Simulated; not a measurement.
Reaction (cleavage of the B–Si bond): `B[SiH2]O[SiH2]F` + `CC(O)[SeH]` → `B[Se]C(C)O` + `F[SiH2]O[SiH3]`

Calculated with an electronic-structure code (gas phase, PBE0-D4/def2-TZVP geometries, no zero-point term in ΔE). CCSD(T)/CBS adds triple-zeta CCSD(T) − MP2 to the extrapolated MP2 energy (def2 sets, frozen cores). Functionals use def2-TZVPP. For Se outer-core shells are correlated without core-valence functions, which leaves a few kJ/mol of doubt a bond. Scalar relativity is left out up to krypton. One conformer a species, not always the lowest.

CCSD(T)/CBS gives -138.7 kJ/mol.

Q: Another level gave -139.3 kJ/mol. Which?
A. MP2/def2-TZVPP
B. ωB97X-V/def2-TZVPP
C. ωB97M-V/def2-TZVPP
D. PBE-D4/def2-TZVPP

A: D. PBE-D4 -139.3, ωB97M-V -135.0, ωB97X-V -129.6, MP2/def2-TZVPP -149.0 kJ/mol.

Largest T1 diagnostic among the species: 0.013.

From PBE to PBE0 (25 % exact exchange), in def2-TZVPP and without D4, ΔE moves by +3.3 kJ/mol. In def2-TZVPP, CCSD(T) changes the Hartree–Fock value by −13.1 kJ/mol (the triples alone add −4.8 kJ/mol) and MP2 changes it by −23.3 kJ/mol.

CCSD(T)/CBS has its own doubt, a few kJ/mol and more with outer-core shells, so smaller differences from it don't rank the levels.

Wall-clock times of runs on species here (9 to 12 atoms): PBE-D4/def2-TZVPP single point (4 runs), 1.9 to 3.3 s each; CCSD(T)/def2-TZVPP single point (4 runs), 67 s to 5.7 min each. They ran on 2 to 4 threads of Arm Neoverse V1 or Arm Neoverse V2 (where recorded). Some hosts were shared, and the program was a development build.
